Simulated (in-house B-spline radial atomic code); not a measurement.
## Fr IX (Fr8+): [Xe] 4f14 5d10 6d1 (an excited or competing configuration)

All numbers are computed (Dirac-Hartree-Fock, average of configuration; Fermi nucleus of rms radius 5.6951 fm) with a B-spline radial code for spherical atoms, not measured.

Z_r = [3n² - l(l+1)]/(2<r>); Z_e = n√(-2ε); the last column is Slater's effective charge. Values are occupation-weighted means over j. An effective charge above Z reflects the relativistic contraction of the inner shells.

```csv
shell,electrons,ε (eV),<r> (bohr),Z_r,Z_e,Slater
1s,2,-101940,0.0148,101.34,86.56,86.70
2s,2,-18894,0.06146,97.63,74.53,82.85
2p,6,-16217,0.05652,88.46,69.05,82.85
3s,2,-4816.9,0.1596,84.57,56.45,75.75
3p,6,-4039.6,0.1621,77.14,51.69,75.75
3d,10,-3203,0.1485,70.70,46.03,65.85
4s,2,-1286.8,0.3498,68.62,38.90,59.25
4p,6,-1024.9,0.3721,61.81,34.72,59.25
4d,10,-709.9,0.39,53.85,28.89,47.85
4f,14,-378.92,0.3961,45.44,21.11,36.45
5s,2,-352.04,0.7559,49.61,25.43,29.35
5p,6,-271,0.8408,43.41,22.31,29.35
5d,10,-169.48,0.9986,34.55,17.65,15.85
6d,1,-73.867,2.266,22.50,13.98,9.00
```

The least bound orbital is 6d5/2 at -73.42 eV, and it is also the most diffuse (<r> = 2.282 bohr).

Spin-orbit splittings of the orbital energies (j = l + 1/2 above j = l - 1/2 when positive): 2p 2913 eV, 3p 668.6 eV, 3d 138.1 eV, 4p 171.4 eV, 4d 32.18 eV, 4f 7.811 eV, 5p 37.07 eV, 5d 5.428 eV, 6d 1.129 eV.

For the 1s electron the small component carries 11.2 % of the norm, the zero-frequency Breit interaction raises the level by 420.5 eV, self-energy by 280.1 eV, and vacuum polarisation lowers it by 64.53 eV.

The density falls to 0.001 bohr⁻³ at 3.377 bohr; Σ<r²> = 29.078 bohr² gives, by the non-relativistic formula and without the paramagnetism of open shells, a Langevin diamagnetic susceptibility of -23.03×10⁻⁶ cm³/mol.

Time and hardware: the run behind this took 1.5 s (wall time) on one thread (processor not recorded).
